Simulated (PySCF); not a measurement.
Intended: Cl6Si2, charge +1, doublet, geometry from GFN2-xTB (a state made from the parent by changing its charge; the spin is typed, not shown lowest), HF/STO-3G run with PySCF.

The PySCF input:
```python
from pyscf import gto, scf

mol = gto.Mole()
mol.atom = '''
    Cl    2.02696093   -0.48399926   -1.61947615
    Si    1.35690799   -0.13881697    0.21006704
    Cl    1.83887369    1.61731700    0.98405191
    Cl    1.42912303   -1.67501252    1.45515268
    Si   -1.35690799    0.13881697   -0.21006704
    Cl   -1.43058928    1.69093424   -1.43516014
    Cl   -1.83430018   -1.60806113   -1.00747763
    Cl   -2.03006820    0.45882167    1.62290933
'''
mol.basis = 'sto-3g'
mol.charge = 1
mol.spin = 2
mol.verbose = 4
mol.build()

mf = scf.UHF(mol)
mf.kernel()
mf.analyze()
```

Output, abridged:

```
Traceback (most recent call last):
  File "input.py", line 18, in <module>
  File "site-packages/pyscf/gto/mole.py", line 2604, in build
  File "site-packages/pyscf/gto/mole.py", line 2392, in nelec
RuntimeError: Electron number 129 and spin 2 are not consistent
Note mol.spin = 2S = Nalpha - Nbeta, not 2S+1
```

Task: Find the mistake and give the fix.

Result: spin was given the multiplicity 2S+1, but PySCF reads 2S. The program stops before any SCF cycle: `RuntimeError: Electron number 129 and spin 2 are not consistent`. Mend: spin=1.
```diff
 mol.charge = 1
-mol.spin = 2
+mol.spin = 1
 mol.build()
```
The mended run converges to -3298.64859 Eh.
